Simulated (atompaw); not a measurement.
Logarithmic derivatives: cobalt, PAW (atompaw)

atompaw 4.2.0.5 input, output lines left out:

```
Co 27
LDA-PW scalarrelativistic loggrid 1500 logderivrange -3 5 201
4 4 3 0 0 0
4 1 0
3 2 7
0 0 0
c
c
c
v
c
c
v
v
2
2.75 2.00 2.00 2.25
y
0.05
n
y
1.6
n
y
-0.25
n
custom polynom2 7 10 vanderbiltortho besselshape
bessel
2.75
2.48
2.75
2.75
0.90
0.90
```

The phase is arctan(r·u′/u) with u = r·R(r), unwrapped; energies in Ry, scanned from -3 to 5 Ry. A pole is an energy at which the radial function vanishes at the test radius. The pseudo phase is shifted by a multiple of π to meet the all-electron one at the reference energy, and phase errors are pseudo minus all-electron; the curves can meet again beyond the range given. Levels narrower than the energy grid can be missing from the lists of poles.

Question: For each channel, where are the poles, and over which energies does the pseudopotential scatter like the atom?

Answer:

| channel | radius (bohr) | reference energy (Ry) | poles, all-electron | poles, pseudo | unbroken range about the reference energy with phases within 0.05 rad | phase error 1 Ry above the reference energy (rad) |
| --- | --- | --- | --- | --- | --- | --- |
| s | 2.75 | -0.42 | 0.92 | -1.62, 0.92 | -1.6 to 2.9 | +0.000 |
| p | 2.75 | -0.10 | 1.84 | 1.84 | below 4.2 | -0.000 |
| d | 2.75 | -0.62 | -0.54, 3.51 | -0.54, 3.53 | the whole range | +0.000 |

A Bessel basis up to 400 Ry misses an occupied level by 0.68 Ry, so cutoffs were not judged. Note: ghost state, extra bound levels that the all-electron valence spectrum of the same l lacks: s at -21.8 eV (other channels not judged).

Phases in the p channel:

```json
{"E (Ry)": "-3.00", "all-electron": "1.346", "pseudo": "1.345"}
{"E (Ry)": "-2.52", "all-electron": "1.321", "pseudo": "1.321"}
{"E (Ry)": "-2.04", "all-electron": "1.287", "pseudo": "1.287"}
{"E (Ry)": "-1.56", "all-electron": "1.236", "pseudo": "1.236"}
{"E (Ry)": "-1.08", "all-electron": "1.149", "pseudo": "1.148"}
{"E (Ry)": "-0.60", "all-electron": "0.962", "pseudo": "0.962"}
{"E (Ry)": "-0.12", "all-electron": "0.382", "pseudo": "0.382"}
{"E (Ry)": "0.36", "all-electron": "-0.827", "pseudo": "-0.827"}
{"E (Ry)": "0.84", "all-electron": "-1.304", "pseudo": "-1.304"}
{"E (Ry)": "1.32", "all-electron": "-1.474", "pseudo": "-1.474"}
{"E (Ry)": "1.80", "all-electron": "-1.564", "pseudo": "-1.564"}
{"E (Ry)": "2.28", "all-electron": "-1.629", "pseudo": "-1.629"}
{"E (Ry)": "2.76", "all-electron": "-1.688", "pseudo": "-1.688"}
{"E (Ry)": "3.24", "all-electron": "-1.754", "pseudo": "-1.757"}
{"E (Ry)": "3.72", "all-electron": "-1.850", "pseudo": "-1.859"}
{"E (Ry)": "4.20", "all-electron": "-2.034", "pseudo": "-2.072"}
{"E (Ry)": "4.68", "all-electron": "-2.568", "pseudo": "-2.813"}
```

Run time: the atompaw run behind this took 7.5 s (wall time) on one thread (processor not recorded).
